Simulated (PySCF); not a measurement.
HCl3HfO, triplet, at a GFN2-xTB geometry (such geometries of metal compounds can be far from the true shape) (an excited state: Hf(IV) is d0, so the ground state of HfCl3(OH) is a closed-shell singlet) (core potentials on Cl, Hf).

Input for PySCF:
```python
from pyscf import gto, scf

mol = gto.Mole()
mol.atom = '''
    Hf   -0.253917    0.023804   -0.007038
    Cl    2.053705   -0.284852   -0.145681
    Cl    0.784120    0.821689    1.986196
    Cl   -0.681395   -0.857582   -2.040981
    O    -1.963154    0.438220    0.503379
    H    -2.672031    0.233031   -0.112376
'''
mol.basis = 'lanl2dz'
mol.ecp = {'Cl': 'lanl2dz', 'Hf': 'lanl2dz'}
mol.charge = 0
mol.spin = 2
mol.verbose = 3
mol.build()

mf = scf.UHF(mol)
mf = mf.density_fit(auxbasis='def2-universal-jkfit')
mf.kernel()
mf.analyze()
```

Problem. Estimate the <S^2> that PySCF with DF-HF/LANL2DZ returns for this input.

Solution. 2.018

Problem. What is the computed dipole moment (DF-HF/LANL2DZ)?

Solution. 1.23 D

Problem. Give the number of basis functions at the level DF-HF/LANL2DZ.

Solution. 57

Problem. Estimate the nuclear repulsion energy that DF-HF/LANL2DZ returns for this input.

Solution. 143.9934 Eh

Problem. What HOMO energy does DF-HF/LANL2DZ give?

Solution. -9.11 eV

Problem. What is the computed total energy (DF-HF/LANL2DZ)?

Solution. -168.0702 Eh

These values belong to the state on which the SCF converged, which isn't shown to be the lowest.
